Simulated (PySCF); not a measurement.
**Converging AtBr in the basis (CCSD(T))**

PySCF, RHF reference; singlet, unpaired electrons none; De to At + Br without counterpoise correction. Frozen cores follow the default of each basis and core potential.

```
       basis                           relativity  functions  Re (Å)  ωe (cm⁻¹)  De (eV)  frozen orbitals
  cc-pVDZ-PP  scalar-relativistic core potentials         46   2.632        221     1.54                8
    def2-SVP  scalar-relativistic core potentials         58   2.639        223     1.59               13
x2c-TZVPPall                        spin-free X2C        131   2.575        239     1.94               43
```

(1) How does each smaller set differ from the one with most functions, x2c-TZVPPall?

Correlated steps freeze the inner cores (8 to 43 orbitals); shallow outer-core shells are correlated. Correlated levels converge slowly with the basis: in double zeta they bind strong bonds too weakly, by up to about 1 eV, and carry superposition errors of some tenths. These are scalar-relativistic numbers at best; spin–orbit coupling would shift them, the dissociation energy most. Where the molecule has an RHF reference, its open-shell atoms are computed with UHF.

## Answers

(1) cc-pVDZ-PP: +5.7 pm, -7.5 % in ωe, -0.40 eV in De; def2-SVP: +6.4 pm, -6.7 % in ωe, -0.35 eV in De. All at CCSD(T); the set with most functions is neither the basis-set limit nor always the best. The rows treat relativity differently, so the differences are not basis effects alone.
